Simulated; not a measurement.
Reactions of `FC(F)(F)[SeH]`.

Gas-phase electronic energies from the program, PBE0-D4/def2-TZVP geometries. CBS: MP2 limit from def2 TZ/QZ plus the TZ coupled-cluster correction, frozen cores. This one scheme is used for every species. Functionals use def2-TZVPP. Elements past krypton have def2 core potentials. For Se, Te outer-core shells are correlated without core-valence functions, which leaves a few kJ/mol of doubt a bond. Scalar relativity is left out up to krypton. One conformer a species, not always the lowest.

| reaction | CCSD(T)/CBS(def2) (kcal/mol) |
| --- | --- |
| `FC(F)(F)[SeH]` + H₂Te → `FC(F)(F)[TeH]` + H₂Se | -0.9 |
| `FC(F)(F)[SeH]` + `[OH][AlH][SiH3]` → `[OH][AlH][SiH2][SeH]` + `FC(F)F` | -31.7 |
| `FC(F)(F)[SeH]` + H₂Se → `[SeH][SeH]` + `FC(F)F` | ? |
| `FC(F)(F)[SeH]` + `NC[SiH3]` → `NC([SiH3])[SeH]` + `FC(F)F` | -6.2 |
| `FC(F)(F)[SeH]` + `CO[SiH2]C` → `CO[SiH](C)[SeH]` + `FC(F)F` | -35.2 |
| `FC(F)(F)[SeH]` + `C=COC` → `CO/C=C\[SeH]` + `FC(F)F` | ? |

Q: Fill in the missing values. (Estimate.)

A: the program gave: `FC(F)(F)[SeH]` + H₂Se → `[SeH][SeH]` + `FC(F)F`: -15.7 kcal/mol; `FC(F)(F)[SeH]` + `C=COC` → `CO/C=C\[SeH]` + `FC(F)F`: -4.2 kcal/mol.

Largest T1 diagnostic: 0.014, for `[OH][AlH][SiH3]`.

Wall times of runs on species here: PBE0-D4/def2-TZVP vibrational analysis (11 runs), 1.5 s to 2.3 min each. They ran on 2 to 4 threads of various AMD EPYC and Arm Neoverse processors (where recorded). Some shared hosts; development build.
